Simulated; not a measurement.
`FC(F)C(F)(F)C(F)C(F)(F)F`. The species carries charge 0 and has multiplicity 1.

```csv
atom,x (Å),y (Å),z (Å)
F1,1.405,-1.637,0.555
C2,0.668,-1.434,-0.558
F3,1.291,-2.009,-1.596
C4,0.574,0.078,-0.821
F5,-0.260,0.261,-1.862
F6,1.792,0.525,-1.179
C7,0.133,0.926,0.379
F8,0.142,2.231,-0.006
C9,-1.256,0.618,0.940
F10,-2.218,0.777,0.042
F11,-1.507,1.422,1.967
F12,-1.302,-0.645,1.384
H13,-0.316,-1.890,-0.431
H14,0.855,0.777,1.186
```

Question: List the harmonic frequencies (cm⁻¹, unscaled) at PBE0-D4/def2-TZVP. (An estimate is asked.)

Answer: Computed: 31, 70, 100, 134, 175, 227, 248, 286, 298, 309, 342, 427, 449, 527, 560, 593, 619, 715, 810, 863, 920, 1078, 1145, 1149, 1184, 1207, 1210, 1254, 1286, 1316, 1373, 1381, 1404, 1435, 3107, 3125.

Question: Is this a minimum?

Answer: Yes, all 36 modes are real.

Question: Give the ideal-gas thermochemistry at 298.15 K and 1 bar (rigid rotor, harmonic oscillator; point group C1, symmetry number 1).

Answer: Zero-point energy 187.6 kJ/mol; H(298) − E = 218.6 kJ/mol; entropy 439.8 J/(mol·K), of which translation 175.1, rotation 128.1, vibration 136.6; G(298) − E = 87.5 kJ/mol. Modes under 100 cm⁻¹ are hindered rotations or soft bends, so the harmonic entropy is rough.

Question: And at 400, 500, 600, 800 and 1000 K?

Answer: 
```json
{"T (K)": "400", "H − E (kJ/mol)": "237.2", "S (J/mol/K)": "493.3", "G − E (kJ/mol)": "39.9"}
{"T (K)": "500", "H − E (kJ/mol)": "258.4", "S (J/mol/K)": "540.5", "G − E (kJ/mol)": "-11.8"}
{"T (K)": "600", "H − E (kJ/mol)": "281.9", "S (J/mol/K)": "583.2", "G − E (kJ/mol)": "-68.0"}
{"T (K)": "800", "H − E (kJ/mol)": "333.6", "S (J/mol/K)": "657.4", "G − E (kJ/mol)": "-192.3"}
{"T (K)": "1000", "H − E (kJ/mol)": "389.6", "S (J/mol/K)": "719.7", "G − E (kJ/mol)": "-330.2"}
```

Question: Rotational constants (cm⁻¹)?

Answer: 0.04733, 0.02382, 0.02069.

Wall-clock times of runs on this molecule (14 atoms): PBE0-D4/def2-TZVP relaxation, 24 s; PBE0-D4/def2-TZVP vibrational analysis, 2.3 min. They ran on one NVIDIA H100 GPU, with 4 threads of AMD EPYC 7R13. The hosts and some GPUs were shared with other jobs. The program was a development build.
